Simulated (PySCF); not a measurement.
C2H5ClMg, singlet, at a GFN2-xTB geometry (such geometries of metal compounds can be far from the true shape).

The PySCF input:
```python
from pyscf import gto, scf, solvent

mol = gto.M(
    atom='''
Mg    0.574566   -0.460035    0.749933
Cl    0.368747    1.691822    0.657781
C    -0.364057   -1.786980   -0.600472
C    -1.079242   -0.924923   -1.624034
H    -1.080624   -2.422447   -0.077807
H     0.368321   -2.427754   -1.093202
H    -0.370824   -0.294810   -2.167807
H    -1.815668   -0.276680   -1.142260
H    -1.604892   -1.547437   -2.353367
''',
    basis='6-31g*',
    charge=0,
    spin=0,
    verbose=4,
)

mf = scf.RHF(mol)
mf = mf.PCM()
mf.with_solvent.method = 'IEF-PCM'
mf.with_solvent.eps = 46.826
mf.with_solvent.vdw_scale = 1.0
mf.kernel()
```

### Question
Estimate the dipole moment that HF/6-31G*, IEF-PCM(dimethylsulfoxide) in PySCF returns for this input.

### Answer
6.90 D

### Question
Estimate the number of basis functions that HF/6-31G*, IEF-PCM(dimethylsulfoxide) returns for this input.

### Answer
74

### Question
Give the Mulliken (on the basis functions themselves) charges in atom order at the level HF/6-31G*, IEF-PCM(dimethylsulfoxide).

### Answer
Mg1 1.06, Cl2 -0.60, C3 -0.70, C4 -0.48, H5 0.13, H6 0.13, H7 0.16, H8 0.16, H9 0.14

### Question
Estimate the HOMO-LUMO gap that HF/6-31G*, IEF-PCM(dimethylsulfoxide) returns for this input.

### Answer
10.50 eV

### Question
What nuclear repulsion energy does HF/6-31G*, IEF-PCM(dimethylsulfoxide) give?

### Answer
167.9344 Eh

### Question
Estimate the HOMO energy that HF/6-31G*, IEF-PCM(dimethylsulfoxide) returns for this input.

### Answer
-8.41 eV
